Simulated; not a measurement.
Polarisability of neutral fermium, [Rn] 5f12 7s2, at imaginary frequency. All-electron calculation, scalar-relativistic Kohn-Sham, LB94 model potential, spin-polarised, spherical densities, finite nucleus; open shells are filled with parallel spins first (spin-orbit coupling, left out, can overturn this in heavy ions); Fermi nuclear charge, rms radius 5.89 fm (estimated from 0.836 A^(1/3) + 0.57 fm). Program: a radial shooting solver on a logarithmic mesh with Libxc functionals. Response by self-consistent Sternheimer equations with the Hartree and adiabatic LDA kernel, the relativistic mass of each level held fixed and spin-orbit coupling left out.

| w (hartree) | alpha1(iw) (bohr^3) |
|---|---|
| 0.00266 | 79.55 |
| 0.0143 | 79.07 |
| 0.0360 | 76.49 |
| 0.0697 | 69.29 |
| 0.118 | 56.42 |
| 0.186 | 40.90 |
| 0.280 | 27.33 |
| 0.413 | 17.72 |
| 0.605 | 11.55 |
| 0.892 | 7.601 |
| 1.35 | 4.882 |
| 2.12 | 2.892 |
| 3.59 | 1.468 |
| 6.94 | 0.5610 |
| 17.5 | 0.1241 |

Static values: alpha1 = 79.57 bohr^3 (11.79 angstrom^3; uncoupled 139.5). C6 = 982.0, triple-dipole C9 = 54200 atomic units. One-pole (London) frequency 4 C6 / (3 alpha1^2) = 0.207 hartree, against 0.276 for minus the highest occupied eigenvalue. Recommended static value: 113 bohr^3 (Schwerdtfeger and Nagle, 2023 table).

The run behind this took 3.4 s of wall time on one thread (processor not recorded).
